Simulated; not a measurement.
The numbers below are computed, except where a source is named.
Species: W2+. Configuration: [Xe] 4f14 5d4.

Code: a radial shooting solver on a logarithmic mesh with Libxc functionals. Model: Dirac Kohn-Sham, LDA (Slater exchange, Perdew-Zunger correlation), spin-unpolarised, spherical densities, finite nucleus; open shells are shared between the two j in proportion to 2j + 1; Fermi nuclear charge, rms radius 5.3658 fm.

Energy parts (hartree):
part                       energy
total                 -16152.9630
kinetic                18185.1863
electron-nucleus      -40305.5763
Hartree                 6282.5268
exchange-correlation    -315.0997

Orbitals (lengths in bohr, moments of r in powers of bohr; <r^-3> diverges for s and p1/2; r(max) is where P^2 peaks):
| orbital | occ. | eigenvalue (hartree) | <r^-3> | r(max) |
|---|---|---|---|---|
| 1s1/2 | 2 | -2547.826 | - | 0.01147 |
| 2s1/2 | 2 | -440.0193 | - | 0.06592 |
| 2p1/2 | 2 | -421.0505 | - | 0.04897 |
| 2p3/2 | 4 | -371.3950 | 16310 | 0.05581 |
| 3s1/2 | 2 | -101.7741 | - | 0.1857 |
| 3p1/2 | 2 | -93.28130 | - | 0.1738 |
| 3p3/2 | 4 | -82.54719 | 3688 | 0.1879 |
| 3d3/2 | 4 | -68.15334 | 638.2 | 0.1470 |
| 3d5/2 | 6 | -65.81674 | 542.8 | 0.1509 |
| 4s1/2 | 2 | -21.44194 | - | 0.4212 |
| 4p1/2 | 2 | -17.91639 | - | 0.4208 |
| 4p3/2 | 4 | -15.41997 | 857.5 | 0.4506 |
| 4d3/2 | 4 | -9.60789 | 130.0 | 0.4471 |
| 4d5/2 | 6 | -9.14780 | 108.2 | 0.4565 |
| 4f5/2 | 6 | -1.86816 | 19.66 | 0.4254 |
| 4f7/2 | 8 | -1.78576 | 18.72 | 0.4304 |
| 5s1/2 | 2 | -3.50083 | - | 0.9627 |
| 5p1/2 | 2 | -2.45213 | - | 1.032 |
| 5p3/2 | 4 | -2.08716 | 122.9 | 1.117 |
| 5d3/2 | 1.6 | -0.76065 | 9.027 | 1.453 |
| 5d5/2 | 2.4 | -0.72975 | 7.292 | 1.498 |
| 5f5/2 | 0 | -0.15774 | 0.04557 | 5.280 |
| 5f7/2 | 0 | -0.15759 | 0.04606 | 5.291 |
| 6s1/2 | 0 | -0.72144 | - | 2.473 |
| 6p1/2 | 0 | -0.51458 | - | 2.913 |
| 6p3/2 | 0 | -0.47236 | 14.70 | 3.141 |
| 6d3/2 | 0 | -0.23783 | 1.255 | 4.856 |
| 6d5/2 | 0 | -0.23343 | 1.062 | 4.960 |

The highest occupied level is 5d5/2 at -19.858 eV. The electron density at the nucleus is 1.418e+06 e/bohr^3. Summed over all electrons, <r^2> = 42.08 bohr^2, which gives a Langevin (diamagnetic) susceptibility term of -33.3 x 10^-6 cm^3/mol. The density falls to 0.001 e/bohr^3 at r = 3.75 bohr. For comparison, the ionisation energy in NIST's Atomic Spectra Database is 26.0 eV (semi-empirical). In exact Kohn-Sham theory the highest level is minus the ionisation energy, but local and semilocal functionals leave it too shallow, through self-interaction and a potential that decays too fast; potentials with the right tail come closer.

Beside tabulated values, note that spin-unpolarised runs miss the spin-polarisation part of the exchange energy of open shells.

Run time: the run behind this took 0.21 s of wall time on one thread (processor not recorded).
